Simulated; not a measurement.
Born–Oppenheimer molecular dynamics of C$_{3}$H$_{7}$AlS (12 atoms, charge 0, multiplicity 1). It starts from a relaxed structure.

The calculation used an electronic-structure code, RKS PBE-D4/STO-3G.

- ensemble: NVT, Langevin thermostat
- time step: 0.5 fs
- steps asked: 500
- set temperature: 400 K
- friction: 0.001 /fs
- seed: 959777

Frames 5 fs apart, positions in Å, forces in eV/Å.

Velocities at 85.0 fs (Å/ps):

```
C -2.94 -4.50 9.85
C 3.52 3.07 2.54
C -5.05 -6.36 -2.29
Al 2.92 -1.28 -1.43
S -0.40 2.23 -0.48
H -18.84 18.68 22.44
H -15.79 0.22 8.06
H 29.07 7.06 -2.62
H 9.36 -16.78 16.98
H 7.06 -10.86 0.31
H -5.03 -13.50 -1.41
H 8.71 13.99 -10.32
```

```xyz
12
Properties=species:S:1:pos:R:3:forces:R:3 time_fs=85.0 energy_less_start_eV=0.223 T=236
C -0.443 1.018 1.613 0.98 -1.34 -0.71
C -0.633 0.114 0.596 0.37 1.84 0.19
C 0.305 -0.046 -0.616 -0.40 -1.02 0.26
Al 1.075 -1.826 -0.236 -0.93 0.00 -0.03
S -0.615 -0.017 -2.209 0.39 -0.65 -0.07
H 0.498 1.611 1.684 -0.41 -0.19 -0.02
H -1.038 0.938 2.525 -0.51 0.46 0.20
H -1.624 -0.369 0.545 0.08 -0.60 0.03
H 1.113 0.701 -0.566 0.08 0.44 0.00
H 0.319 -3.038 -0.816 0.45 0.40 0.17
H 2.158 -1.934 0.819 0.06 0.02 -0.20
H -0.994 1.280 -2.150 -0.17 0.65 0.17
12
Properties=species:S:1:pos:R:3:forces:R:3 time_fs=90.0 energy_less_start_eV=0.183 T=268
C -0.451 0.984 1.660 -0.13 -0.11 0.55
C -0.607 0.146 0.611 -1.13 -0.48 -0.55
C 0.283 -0.085 -0.623 1.05 0.49 1.06
Al 1.084 -1.833 -0.243 -0.68 0.09 0.16
S -0.617 -0.008 -2.212 -0.08 0.73 -0.09
H 0.386 1.685 1.781 0.34 -0.08 -0.20
H -1.143 0.980 2.536 0.08 -0.01 -0.63
H -1.566 -0.442 0.550 0.55 0.18 0.34
H 1.136 0.643 -0.511 -0.45 -0.03 -0.57
H 0.407 -3.051 -0.804 -0.01 -0.19 -0.22
H 2.160 -1.991 0.797 0.22 0.20 -0.03
H -0.957 1.355 -2.179 0.25 -0.80 0.18
12
Properties=species:S:1:pos:R:3:forces:R:3 time_fs=95.0 energy_less_start_eV=0.232 T=239
C -0.456 0.945 1.712 0.19 1.02 -0.57
C -0.594 0.171 0.617 -0.52 -1.38 -0.23
C 0.283 -0.121 -0.612 0.35 0.86 0.60
Al 1.089 -1.842 -0.250 -0.03 -0.37 0.33
S -0.619 0.006 -2.214 0.16 -0.96 0.07
H 0.323 1.722 1.820 0.19 -0.29 -0.05
H -1.265 1.027 2.450 -0.02 -0.32 0.20
H -1.456 -0.520 0.619 -0.48 0.13 0.13
H 1.095 0.618 -0.564 0.44 0.42 -0.32
H 0.496 -3.095 -0.824 -0.15 -0.14 -0.24
H 2.221 -1.998 0.747 -0.02 0.29 -0.12
H -0.873 1.330 -2.152 -0.09 0.74 0.20
12
Properties=species:S:1:pos:R:3:forces:R:3 time_fs=100.0 energy_less_start_eV=0.387 T=137
C -0.457 0.924 1.751 -0.59 0.54 -1.52
C -0.594 0.177 0.618 -0.50 -1.60 0.94
C 0.293 -0.138 -0.591 0.63 1.75 -0.47
Al 1.093 -1.854 -0.253 0.09 -1.04 -0.16
S -0.620 0.016 -2.215 -0.14 0.26 0.50
H 0.307 1.704 1.842 0.27 0.11 0.24
H -1.357 1.008 2.395 0.60 -0.23 0.33
H -1.425 -0.571 0.717 -0.10 0.57 -0.47
H 1.098 0.651 -0.682 -0.29 -0.55 0.50
H 0.544 -3.150 -0.884 0.09 0.59 0.20
H 2.286 -1.950 0.677 -0.09 0.16 -0.04
H -0.810 1.390 -2.089 0.03 -0.56 -0.06
12
Properties=species:S:1:pos:R:3:forces:R:3 time_fs=105.0 energy_less_start_eV=0.329 T=167
C -0.468 0.916 1.761 0.26 0.46 -1.54
C -0.599 0.155 0.636 0.17 -0.57 0.76
C 0.312 -0.128 -0.574 -1.04 -0.09 -0.59
Al 1.098 -1.872 -0.257 0.50 0.54 0.03
S -0.623 0.027 -2.213 0.24 -0.35 0.92
H 0.325 1.678 1.906 -0.17 -0.29 0.04
H -1.337 0.943 2.426 0.12 -0.03 0.60
H -1.460 -0.540 0.726 -0.19 0.10 -0.57
H 1.093 0.625 -0.690 0.64 0.51 0.59
H 0.603 -3.111 -0.913 -0.34 -0.42 -0.16
H 2.336 -1.861 0.606 -0.02 -0.09 0.11
H -0.756 1.373 -2.035 -0.18 0.23 -0.18
12
Properties=species:S:1:pos:R:3:forces:R:3 time_fs=110.0 energy_less_start_eV=0.219 T=235
C -0.480 0.914 1.748 -0.56 -0.05 0.75
C -0.602 0.124 0.664 -0.43 -0.59 -1.05
C 0.317 -0.113 -0.568 0.06 0.23 0.11
Al 1.109 -1.887 -0.259 0.15 0.66 -0.45
S -0.624 0.034 -2.203 0.63 0.17 1.23
H 0.335 1.614 1.965 0.37 0.01 -0.23
H -1.261 0.865 2.550 0.42 0.10 -0.52
H -1.542 -0.486 0.612 0.41 0.18 0.07
H 1.163 0.646 -0.558 -0.70 -0.51 0.02
H 0.604 -3.130 -0.966 -0.07 0.06 0.22
H 2.375 -1.804 0.563 -0.06 -0.27 0.13
H -0.740 1.390 -2.029 -0.22 0.00 -0.27
12
Properties=species:S:1:pos:R:3:forces:R:3 time_fs=115.0 energy_less_start_eV=0.330 T=169
C -0.500 0.913 1.742 1.12 -0.48 0.14
C -0.609 0.088 0.675 -0.57 0.20 -1.40
C 0.316 -0.096 -0.560 -0.73 -1.10 0.73
Al 1.123 -1.896 -0.264 -0.24 0.72 -0.67
S -0.622 0.042 -2.184 0.73 0.63 1.06
H 0.388 1.537 1.955 0.04 -0.11 -0.34
H -1.145 0.804 2.614 -0.77 0.19 0.12
H -1.573 -0.434 0.505 0.02 -0.29 0.56
H 1.135 0.617 -0.412 0.45 0.58 -0.59
H 0.589 -3.149 -0.979 0.12 0.40 0.41
H 2.393 -1.808 0.556 -0.10 -0.28 0.08
H -0.780 1.418 -2.081 -0.07 -0.45 -0.10
12
Properties=species:S:1:pos:R:3:forces:R:3 time_fs=120.0 energy_less_start_eV=0.297 T=211
C -0.506 0.899 1.742 0.77 -1.51 -0.41
C -0.626 0.057 0.662 -1.12 1.00 0.27
C 0.308 -0.095 -0.542 0.62 -0.03 0.39
Al 1.138 -1.898 -0.276 -0.08 1.66 -0.01
S -0.616 0.054 -2.156 0.58 -0.86 0.25
H 0.449 1.439 1.878 -0.16 0.16 0.10
H -1.145 0.799 2.652 -0.04 0.35 -0.66
H -1.611 -0.446 0.504 0.33 -0.23 0.37
H 1.139 0.666 -0.404 -0.58 -0.44 -0.49
H 0.590 -3.116 -0.910 -0.35 -0.60 -0.26
H 2.381 -1.878 0.575 0.05 -0.12 0.10
H -0.844 1.389 -2.154 -0.01 0.62 0.35
12
Properties=species:S:1:pos:R:3:forces:R:3 time_fs=125.0 energy_less_start_eV=0.188 T=259
C -0.498 0.861 1.730 1.04 -0.82 -0.91
C -0.660 0.044 0.653 -0.36 0.66 0.74
C 0.307 -0.100 -0.518 -0.60 -0.95 -0.46
Al 1.155 -1.889 -0.289 -0.52 0.20 -0.08
S -0.607 0.062 -2.123 -0.09 0.05 -0.43
H 0.473 1.385 1.817 -0.33 0.25 0.26
H -1.177 0.874 2.587 -0.26 0.16 0.11
H -1.610 -0.521 0.573 0.09 -0.14 -0.09
H 1.075 0.670 -0.483 0.61 0.60 0.35
H 0.541 -3.171 -0.877 0.14 0.53 0.11
H 2.368 -1.973 0.621 -0.07 0.09 -0.12
H -0.899 1.432 -2.145 0.34 -0.64 0.53
12
Properties=species:S:1:pos:R:3:forces:R:3 time_fs=130.0 energy_less_start_eV=0.199 T=246
C -0.475 0.811 1.710 -0.50 1.32 1.64
C -0.698 0.044 0.653 0.33 -1.42 -0.91
C 0.304 -0.115 -0.502 0.42 0.37 -0.33
Al 1.167 -1.880 -0.301 -0.56 0.18 0.33
S -0.601 0.068 -2.091 -0.04 -1.10 -0.81
H 0.445 1.404 1.806 0.10 0.17 -0.05
H -1.234 0.986 2.508 0.43 -0.35 -0.27
H -1.592 -0.624 0.623 0.12 0.46 -0.20
H 1.068 0.719 -0.483 -0.43 -0.61 0.49
H 0.504 -3.135 -0.829 -0.01 0.15 -0.20
H 2.332 -2.050 0.646 0.15 0.22 -0.10
H -0.904 1.385 -2.020 0.00 0.61 0.41
12
Properties=species:S:1:pos:R:3:forces:R:3 time_fs=135.0 energy_less_start_eV=0.269 T=205
C -0.456 0.784 1.711 -0.61 1.32 0.22
C -0.726 0.022 0.642 1.65 -0.76 -0.12
C 0.305 -0.124 -0.492 -0.33 -0.83 0.11
Al 1.175 -1.868 -0.311 -0.40 0.29 0.66
S -0.594 0.068 -2.068 -0.16 0.72 -0.46
H 0.421 1.453 1.784 0.04 -0.30 -0.21
H -1.247 1.038 2.419 -0.18 -0.36 0.70
H -1.593 -0.654 0.621 -0.43 0.20 -0.15
H 1.027 0.691 -0.376 0.42 0.34 0.06
H 0.466 -3.074 -0.829 -0.16 -0.30 -0.39
H 2.329 -2.074 0.642 0.18 0.23 -0.14
H -0.909 1.399 -1.807 -0.02 -0.55 -0.27
12
Properties=species:S:1:pos:R:3:forces:R:3 time_fs=140.0 energy_less_start_eV=0.313 T=177
C -0.453 0.780 1.718 -1.81 -0.30 -1.12
C -0.726 -0.016 0.629 0.72 0.36 1.90
C 0.307 -0.141 -0.482 0.57 -0.01 0.51
Al 1.179 -1.855 -0.318 -0.74 -0.98 0.12
S -0.589 0.070 -2.048 0.11 0.55 -0.45
H 0.418 1.452 1.728 0.16 -0.14 0.13
H -1.263 0.996 2.450 0.55 -0.24 0.06
H -1.667 -0.627 0.585 0.53 0.39 -0.06
H 1.040 0.687 -0.262 -0.28 -0.42 -0.60
H 0.408 -3.056 -0.919 0.52 0.52 0.17
H 2.374 -2.051 0.592 0.05 0.13 -0.17
H -0.931 1.335 -1.647 -0.38 0.13 -0.51
```

Of the whole run (250 fs, mean temperature of the second half 205 K): The mean temperature of the second half is 49 % below the set value. A run of 0.25 ps of so small a system gives no equilibrium averages. Limits of this set-up: minimal basis.

The run took 13 min on 1 thread of Arm Neoverse V2, with other jobs on the host, peak memory 0.08 GiB.
